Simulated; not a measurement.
Reactions of C2H5NOSi (`NC1=C[SiH2]O1`).

Computed with an electronic-structure code on PBE0-D4/def2-TZVP structures; ΔE is electronic, products minus reactants. CBS: MP2 limit from def2 TZ/QZ plus the TZ coupled-cluster correction, frozen cores. This one scheme is used for every species, atoms too. Open shells (•) are unrestricted, without spin–orbit coupling. Spin–orbit coupling would lower the free atoms: a little for C, O, Si. One conformer a species, not always the lowest.

```csv
reaction,CCSD/CBS(def2) (eV),CCSD(T)/CBS(def2) (eV)
`NC1=C[SiH2]O1` → `C1=NCO[SiH2]1`,-0.24,-0.24
`NC1=C[SiH2]O1` + H₂ → `C1=C[SiH2]O1` + NH₃,-0.33,-0.30
`NC1=C[SiH2]O1` + H–F → `FC1=C[SiH2]O1` + NH₃,0.46,0.46
`NC1=C[SiH2]O1` → `CO[SiH2]C#N`,-0.74,-0.70
`NC1=C[SiH2]O1` → `OC1N=C1[SiH3]`,2.24,2.22
`NC1=C[SiH2]O1` → `O[SiH2]C1=NC1`,0.67,0.67
`NC1=C[SiH2]O1` → 2 C• + 5 H• + N• + O• + Si•,39.90,40.66
```

Largest T1 diagnostic: 0.014, for `C1=C[SiH2]O1`.

Wall-clock times of runs on species here: PBE0-D4/def2-TZVP vibrational analysis (8 runs), 0.15 s to 3.2 min each. They ran on 2 to 4 threads of various AMD EPYC and Arm Neoverse processors (where recorded). Some shared hosts; development build.
